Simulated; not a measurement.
Reactions of F2MoOS, SMILES `[O]=[Mo]([F])([F])=[S]`.

Computed with an electronic-structure code on PBE0-D4/def2-TZVP structures; ΔE is electronic, products minus reactants. CCSD(T)/CBS is the MP2 limit (def2-TZVPP, def2-QZVPP) plus CCSD(T) − MP2 in def2-TZVPP, frozen cores. This one scheme is used for every species. DFT in def2-TZVPP. B3LYP here is the variant with VWN-RPA as its local correlation; programs differ in this. Elements past krypton have def2 core potentials. For Br, Mo outer-core shells are correlated without core-valence functions, which leaves a few kJ/mol of doubt a bond. Scalar relativity is left out up to krypton. Each species was taken in one conformer, which may not be the lowest.

```csv
reaction,B3LYP-D4 (eV),r2SCAN-D4 (eV),CCSD(T)/def2-SVP (eV),MP2/CBS(def2) (eV),CCSD(T)/CBS(def2) (eV)
`[O]=[Mo]([F])([F])=[S]` + NH₃ → `[NH2][Mo](=[O])([F])=[S]` + H–F,0.38,0.45,0.33,0.23,0.27
`[O]=[Mo]([F])([F])=[S]` + `C[SiH](N)Br` → `[CH3][Mo](=[O])([F])=[S]` + `N[SiH](F)Br`,-0.21,-0.13,-0.16,-0.33,-0.37
`[O]=[Mo]([F])([F])=[S]` + CH₄ → `[CH3][Mo](=[O])([F])=[S]` + H–F,1.33,1.41,1.33,1.13,1.10
`[O]=[Mo]([F])([F])=[S]` + H₂O → `[O]=[Mo]([OH])([F])=[S]` + H–F,0.21,0.24,0.19,0.15,0.17
```

Largest T1 diagnostic: 0.025, for `[CH3][Mo](=[O])([F])=[S]`, so its coupled-cluster energy is less sure.

Wall times of runs on species here (2 to 10 atoms): PBE0-D4/def2-TZVPP single point (10 runs), 0.15 to 3.7 s each; PBE0-D4/def2-TZVP vibrational analysis (10 runs), 0.8 s to 1.9 min each. They ran on 2 to 4 threads of various AMD EPYC, Arm Neoverse and Intel Xeon processors (where recorded). Some hosts were shared, so the times are rough. The program was a development build.
